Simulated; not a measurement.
A nudged elastic band was laid between two geometries of C2H8OSi + H (13 atoms, charge 0, multiplicity 2).

The calculation used UKS B3LYP-D4/def2-SVP.

```json
{
  "movable images": "7",
  "climbing image": "yes",
  "spring": "5.0 eV/Å²",
  "optimiser": "quadratic models (default)",
  "start path": "through a guess of the saddle point",
  "force threshold": "0.03 eV/Å",
  "iteration limit": "60",
  "end points": "relaxed"
}
```

First end point:

```xyz
13
Properties=species:S:1:pos:R:3
Si -0.027 -0.032 -0.282
H -0.118 0.054 1.214
H 1.387 0.139 -0.710
O -0.861 1.243 -0.969
C -2.209 1.556 -0.715
H -2.411 1.683 0.366
H -2.455 2.504 -1.219
H -2.898 0.780 -1.101
C -0.696 -1.695 -0.846
H -1.743 -1.841 -0.531
H -0.652 -1.785 -1.943
H -0.100 -2.516 -0.412
H -0.347 -0.023 3.442
```

Last end point:

```xyz
13
Properties=species:S:1:pos:R:3
Si 0.020 0.061 -0.447
H -0.011 -0.153 2.789
H 1.378 0.195 -1.061
O -0.865 1.327 -1.096
C -2.244 1.552 -0.935
H -2.517 1.711 0.125
H -2.522 2.459 -1.497
H -2.852 0.712 -1.322
C -0.752 -1.613 -0.881
H -1.735 -1.752 -0.403
H -0.881 -1.702 -1.974
H -0.094 -2.429 -0.542
H -0.056 -0.302 3.537
```

(1) Which bonds break or form, and what moves?

(2) What energy profile does the band end with?

(3) What is the geometry of the highest image?

(4) What are the harmonic wavenumbers there?

Answers

(1) Bonds broken: Si1–H2. Bonds formed: H2–H13. C2H8OSi + H becomes C2H7OSi + H2.

(2) It converged. The highest image is number 2 of 0 to 8, 0.9 kJ/mol above the first end and 53.7 kJ/mol above the last; the last end lies 52.9 kJ/mol below the first. A vibrational analysis at the climbing image gives one clearly imaginary mode, 281i cm⁻¹: a first-order saddle point.

| image | path coordinate (Å) | energy (kJ/mol) | Si1–H2 (Å) | H2–H13 (Å) |
| --- | --- | --- | --- | --- |
| 0 | 0.00 | 0.0 | 1.50 | 2.24 |
| 1 | 0.38 | 0.2 | 1.51 | 1.88 |
| 2 | 0.76 | 0.9 | 1.54 | 1.45 |
| 3 | 1.20 | -24.3 | 1.99 | 0.88 |
| 4 | 1.64 | -42.3 | 2.39 | 0.78 |
| 5 | 2.09 | -50.0 | 2.74 | 0.77 |
| 6 | 2.53 | -52.5 | 3.06 | 0.76 |
| 7 | 2.97 | -52.8 | 3.23 | 0.76 |
| 8 | 3.42 | -52.9 | 3.24 | 0.76 |

(3) 
```xyz
13
Properties=species:S:1:pos:R:3
Si -0.023 -0.041 -0.205
H -0.156 0.008 1.331
H 1.403 0.141 -0.589
O -0.840 1.254 -0.868
C -2.202 1.550 -0.669
H -2.453 1.645 0.405
H -2.430 2.510 -1.158
H -2.864 0.779 -1.108
C -0.689 -1.691 -0.807
H -1.737 -1.841 -0.501
H -0.638 -1.757 -1.907
H -0.094 -2.519 -0.387
H -0.408 0.029 2.757
```

(4) 281i, 70, 94, 114, 128, 154, 215, 279, 525, 659, 750, 756, 779, 882, 945, 957, 1153, 1177, 1212, 1268, 1430, 1433, 1473, 1476, 1480, 1657, 2237, 2981, 3026, 3046, 3100, 3117, 3122 cm⁻¹.

The run took 2.7 min on 4 threads of Arm Neoverse V2, on a shared host, peak memory 0.32 GiB.
